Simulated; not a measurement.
```yaml
crystal:
  periodic: [false, false, false]
  atoms:
    - {symbol: K, position_ang: [0.483606, -2.065626, 1.738454]}
    - {symbol: K, position_ang: [-0.019047, 0.041231, -0.005257]}
    - {symbol: S, position_ang: [-0.019047, -0.008769, -0.005257]}
basis:
  gaussian: {orbitals: def2-TZVPD, fitting: {mean_field: cc-pVTZ-jkfit}}
hamiltonian: {xc: {name: PBE0}, dispersion: d4}
output: {forces: true}
```

```sh
$ dft run in.yaml --threads 4 --pin off --events-out ev --progress --plain --max-ram 3916MiB
```

Shortened log:

```
Functional definition: PBE0
Error: [file] the basis set cc-pVTZ-JKFIT has no functions for K
```

Time and hardware: the run behind this (3 atoms in its input) lasted 0.05 s of wall time on 4 threads of Arm Neoverse V1. The host was shared with other jobs. The program was a development build.
